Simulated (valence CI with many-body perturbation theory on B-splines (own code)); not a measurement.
Values are calculated unless marked as measured or tabulated.
Level structure of Og102+

Method: relativistic CI+MBPT: six valence electrons over a frozen Dirac-Fock core [Ne], a basis of 9 s, 9 p, 8 d, 6 f, 3 g, 1 h functions for each j, with the one-electron correlation potential Σ1 (screened to all orders), the two-electron term Σ2, the three-electron term Σ3, Breit, model QED; selected single and double excitations, second order for the rest, scaled by the run's own slope (own B-spline code, finite nucleus).

The last digits are not significant, and no measured levels were compared; by estimate large intervals hold to a few tenths of a per cent, small ones and those within an open d or f shell to about a per cent. Among the levels kept, up to 1800 cm⁻¹ of a level comes from second order outside the variational space, and about a tenth of that is noise between levels of different J, which matters for small intervals. The start configuration was taken from a lighter ion of the sequence.

Levels 1 to 45 of 49, with energies above the lowest level, (3s^2 3p1/2^2 3p3/2^2) J=2. "Leading %" is the weight of the configuration and term that name the level; weights of strongly mixed levels are sums over their largest components and can fall short, so below about 35 % the name and the second component can differ from the true leading terms, or belong to a minority configuration. In the jj column 3d3/2^4 stands for four electrons in 3d with j = 3/2.

| No. | Configuration | Term | J | E (Ry) | Leading % | g | Leading jj | Second component |
| --- | --- | --- | --- | --- | --- | --- | --- | --- |
| 1 | 3s2 3p4 | 3P | 2 | 0.00 | 67 | 1.297 | 3s^2 3p1/2^2 3p3/2^2 (100 %) | 33 % 3s2 3p4 1D |
| 2 | 3s2 3p4 | 1S | 0 | 2.72 | 66 |  | 3s^2 3p1/2^2 3p3/2^2 (100 %) | 34 % 3s2 3p4 3P |
| 3 | 3s2 3p3 3d | 3D° | 2 | 32.05 | 33 | 1.024 | 3s^2 3p1/2^2 3p3/2 3d3/2 (100 %) | 19 % 3s2 3p3 3d 3F° |
| 4 | 3s2 3p3 3d | 3F° | 3 | 33.18 | 27 | 1.034 | 3s^2 3p1/2^2 3p3/2 3d3/2 (100 %) | 22 % 3s2 3p3 3d 3G° |
| 5 | 3s2 3p3 3d | 3D° | 1 | 33.32 | 37 | 1.038 | 3s^2 3p1/2^2 3p3/2 3d3/2 (100 %) | 27 % 3s2 3p3 3d 3P° |
| 6 | 3s2 3p3 3d | 3P° | 0 | 33.42 | 66 |  | 3s^2 3p1/2^2 3p3/2 3d3/2 (100 %) | 23 % 3s2 3p3 3d 5D° |
| 7 | 3s2 3p2 3d2 | 3F | 2 | 65.53 | 41 | 0.753 | 3s^2 3p1/2^2 3d3/2^2 (100 %) | 20 % 3s2 3p2 3d2 5G |
| 8 | 3s2 3p2 3d2 | 3P | 0 | 69.17 | 60 |  | 3s^2 3p1/2^2 3d3/2^2 (100 %) | 23 % 3s2 3p2 3d2 5D |
| 9 | 3s2 3p3 3d | 3F° | 4 | 82.53 | 52 | 1.216 | 3s^2 3p1/2^2 3p3/2 3d5/2 (100 %) | 23 % 3s2 3p3 3d 5D° |
| 10 | 3s2 3p3 3d | 3D° | 2 | 83.90 | 34 | 1.183 | 3s^2 3p1/2^2 3p3/2 3d5/2 (100 %) | 22 % 3s2 3p3 3d 1D° |
| 11 | 3s2 3p3 3d | 3D° | 3 | 86.08 | 49 | 1.198 | 3s^2 3p1/2^2 3p3/2 3d5/2 (100 %) | 14 % 3s2 3p3 3d 3F° |
| 12 | 3s2 3p3 3d | 1P° | 1 | 87.76 | 30 | 1.058 | 3s^2 3p1/2^2 3p3/2 3d5/2 (100 %) | 29 % 3s2 3p3 3d 3P° |
| 13 | 3s2 3p2 3d2 | 3F | 3 | 116.88 | 34 | 1.047 | 3s^2 3p1/2^2 3d3/2 3d5/2 (100 %) | 19 % 3s2 3p2 3d2 5G |
| 14 | 3s2 3p2 3d2 | 3P | 2 | 118.31 | 23 | 1.134 | 3s^2 3p1/2^2 3d3/2 3d5/2 (100 %) | 19 % 3s2 3p2 3d2 3F |
| 15 | 3s2 3p2 3d2 | 1G | 4 | 118.65 | 27 | 1.017 | 3s^2 3p1/2^2 3d3/2 3d5/2 (100 %) | 22 % 3s2 3p2 3d2 3H |
| 16 | 3s2 3p2 3d2 | 3P | 1 | 119.25 | 39 | 1.471 | 3s^2 3p1/2^2 3d3/2 3d5/2 (100 %) | 29 % 3s2 3p2 3d2 5D |
| 17 | 3s2 3p2 3d2 | 3F | 4 | 169.28 | 35 | 1.162 | 3s^2 3p1/2^2 3d5/2^2 (100 %) | 13 % 3s2 3p2 3d2 5D |
| 18 | 3s2 3p2 3d2 | 3P | 2 | 170.72 | 23 | 1.169 | 3s^2 3p1/2^2 3d5/2^2 (100 %) | 16 % 3s2 3p2 3d2 1D |
| 19 | 3s2 3p2 3d2 | 3P | 0 | 174.17 | 62 |  | 3s^2 3p1/2^2 3d5/2^2 (100 %) | 20 % 3s2 3p2 3d2 1S |
| 20 | 3s2 3p4 | 3P | 1 | 296.77 | 100 | 1.469 | 3s^2 3p1/2 3p3/2^3 (100 %) |  |
| 21 | 3s2 3p4 | 1D | 2 | 297.70 | 67 | 1.122 | 3s^2 3p1/2 3p3/2^3 (100 %) | 33 % 3s2 3p4 3P |
| 22 | 3s 3p5 | 3P° | 2 | 322.96 | 87 | 1.426 | 3s 3p1/2^2 3p3/2^3 (87 %) | 5 % 3s2 3p3 3d 3D° |
| 23 | 3s 3p5 | 1P° | 1 | 325.31 | 34 | 1.173 | 3s 3p1/2^2 3p3/2^3 (52 %) | 18 % 3s 3p5 3P° |
| 24 | 3s2 3p3 3d | 3F° | 2 | 327.08 | 43 | 1.008 | 3s^2 3p1/2 3p3/2^2 3d3/2 (98 %) | 29 % 3s2 3p3 3d 5D° |
| 25 | 3s2 3p3 3d | 5D° | 0 | 327.37 | 55 |  | 3s^2 3p1/2 3p3/2^2 3d3/2 (100 %) | 25 % 3s2 3p3 3d 3P° |
| 26 | 3s2 3p3 3d | 3D° | 1 | 327.68 | 33 | 1.018 | 3s^2 3p1/2 3p3/2^2 3d3/2 (81 %) | 28 % 3s2 3p3 3d 5D° |
| 27 | 3s2 3p3 3d | 3G° | 3 | 327.93 | 38 | 1.020 | 3s^2 3p1/2 3p3/2^2 3d3/2 (100 %) | 26 % 3s2 3p3 3d 3F° |
| 28 | 3s2 3p3 3d | 3G° | 4 | 328.50 | 50 | 1.010 | 3s^2 3p1/2 3p3/2^2 3d3/2 (100 %) | 39 % 3s2 3p3 3d 1G° |
| 29 | 3s2 3p3 3d | 3F° | 2 | 330.80 | 70 | 0.755 | 3s^2 3p1/2 3p3/2^2 3d3/2 (99 %) | 18 % 3s2 3p3 3d 1D° |
| 30 | 3s2 3p3 3d | 3D° | 3 | 333.16 | 32 | 1.129 | 3s^2 3p1/2 3p3/2^2 3d3/2 (100 %) | 28 % 3s2 3p3 3d 1F° |
| 31 | 3s2 3p3 3d | 3D° | 2 | 334.46 | 36 | 1.223 | 3s^2 3p1/2 3p3/2^2 3d3/2 (90 %) | 24 % 3s2 3p3 3d 3P° |
| 32 | 3s2 3p3 3d | 3P° | 1 | 335.50 | 31 | 1.329 | 3s^2 3p1/2 3p3/2^2 3d3/2 (90 %) | 25 % 3s2 3p3 3d 3S° |
| 33 | 3s2 3p3 3d | 3D° | 1 | 337.14 | 34 | 0.955 | 3s^2 3p1/2 3p3/2^2 3d3/2 (80 %) | 23 % 3s2 3p3 3d 1P° |
| 34 | 3s 3p4 3d | 5D | 2 | 352.81 | 30 | 1.353 | 3s 3p1/2^2 3p3/2^2 3d3/2 (96 %) | 24 % 3s 3p4 3d 3D |
| 35 | 3s 3p4 3d | 5P | 1 | 353.26 | 38 | 1.701 | 3s 3p1/2^2 3p3/2^2 3d3/2 (96 %) | 19 % 3s 3p4 3d 5D |
| 36 | 3s 3p4 3d | 5D | 3 | 354.06 | 26 | 1.242 | 3s 3p1/2^2 3p3/2^2 3d3/2 (98 %) | 16 % 3s 3p4 3d 3F |
| 37 | 3s 3p4 3d | 3F | 4 | 354.49 | 39 | 1.173 | 3s 3p1/2^2 3p3/2^2 3d3/2 (96 %) | 23 % 3s 3p4 3d 5F |
| 38 | 3s 3p4 3d | 3D | 1 | 356.74 | 36 | 1.017 | 3s 3p1/2^2 3p3/2^2 3d3/2 (79 %) | 11 % 3s 3p4 3d 5P |
| 39 | 3s2 3p2 3d2 | 5G | 2 | 357.66 | 13 | 0.877 | 3s 3p1/2^2 3p3/2^2 3d3/2 (50 %) | 12 % 3s 3p4 3d 3D |
| 40 | 3s 3p4 3d | 3P | 0 | 358.22 | 60 |  | 3s 3p1/2^2 3p3/2^2 3d3/2 (78 %) | 9 % 3s 3p4 3d 1S |
| 41 | 3s 3p4 3d | 3F | 3 | 358.29 | 21 | 0.950 | 3s 3p1/2^2 3p3/2^2 3d3/2 (73 %) | 21 % 3s 3p4 3d 3G |
| 42 | 3s 3p4 3d | 3D | 1 | 358.50 | 32 | 0.461 | 3s 3p1/2^2 3p3/2^2 3d3/2 (60 %) | 20 % 3s2 3p2 3d2 5F |
| 43 | 3s 3p4 3d | 3D | 2 | 359.10 | 32 | 1.085 | 3s 3p1/2^2 3p3/2^2 3d3/2 (87 %) | 16 % 3s 3p4 3d 1D |
| 44 | 3s2 3p2 3d2 | 5G | 3 | 361.41 | 26 | 0.918 | 3s^2 3p1/2 3p3/2 3d3/2^2 (87 %) | 24 % 3s2 3p2 3d2 3G |
| 45 | 3s2 3p2 3d2 | 3H | 4 | 361.54 | 37 | 0.953 | 3s^2 3p1/2 3p3/2 3d3/2^2 (96 %) | 18 % 3s2 3p2 3d2 1G |

The ionisation energy to 3s2 3p3 2P°_3/2 of the next ion comes out as 17975 eV. All 49 levels together are meant to be complete up to 368.22 Ry.

Timing: the run behind this took 8.4 min on one thread of Intel Xeon at 2.3 GHz. The host was shared, so the time is rough.
